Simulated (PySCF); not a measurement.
Calculation: B3LYP-D3(BJ)/def2-TZVP // r2SCAN-D4/def2-SVP (PySCF). Gas-phase values, no solvent. B3LYP has the VWN-RPA correlation part, as in Gaussian. 

Reference species: [Hf(H)4] (neutral, multiplicity 1).

```yaml
charge on the central atom (Mulliken): 0.82 e
LUMO: -2.34 eV
```

Changed species: [Hf(CH3)3(H)] (1 of 4 CH3 replaced by H; the reference has 4 of 4 CH3 replaced by H).

Task: Give the shifts of the charge on the central atom (Mulliken) and LUMO.

Result: the charge on the central atom (Mulliken) rises by 0.37 e, to 1.19 e; the LUMO increases by 1.39 eV, to -0.95 eV.
